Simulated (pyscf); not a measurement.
## `[NH2][B]([NH2])[NH][B]([Cl])[Cl]`, singlet

Gas-phase minimum from PySCF at ωB97X-D3(BJ)/def2-SVP, one conformer. 

```
B
N 1 1.4142
H 2 1.0095 1 122.91
H 2 1.0100 3 114.63 1 179.73
N 1 1.4255 2 121.65 3 179.97
H 5 1.0101 1 123.85 2 -179.76
H 5 1.0103 6 113.31 1 -179.85
N 1 1.4799 2 121.63 3 -0.11
H 8 1.0162 1 113.71 2 -179.31
B 8 1.3936 9 112.20 1 -179.90
Cl 10 1.7746 8 123.72 9 -179.97
Cl 10 1.7758 8 119.79 9 0.04
```

Properties at ωB97X-D3(BJ)/def2-SVP:

```yaml
harmonic_wavenumbers_unscaled: 25, 103, 157, 236, 244, 282, 327, 358, 369, 461, 496, 548, 608, 616, 718, 838, 858, 922, 956, 1270, 1354, 1424, 1524, 1605, 1623, 3634, 3664, 3668, 3765, 3774 cm⁻¹
zero_point_energy: 52.1 kcal/mol
rotational_symmetry_number: 1
Entropy of this conformer at 298 K and 1 atm, rigid rotor and harmonic oscillator, modes under 100 cm⁻¹ raised to 100: 385.1 J/(mol K)
dipole_moment: 3.66 D
```

Single-point totals, which compare only within one level:

```csv
level,total energy (hartree)
ωB97X-D3(BJ)/def2-TZVP,-1137.84867
PBE/def2-TZVP,-1137.08656
r²SCAN/def2-TZVP,-1137.56157
B3LYP-D3(BJ)/def2-TZVP,-1137.80265
PBE0-D3(BJ)/def2-TZVP,-1137.19295
M06-2X/def2-TZVP,-1137.63455
ωB97M-D3(BJ)/def2-TZVP,-1137.91828
```

The lowest mode is so soft that the shape along it may change with the basis. Soft torsions are taken as harmonic, which can shift the entropy by several J/(mol K).
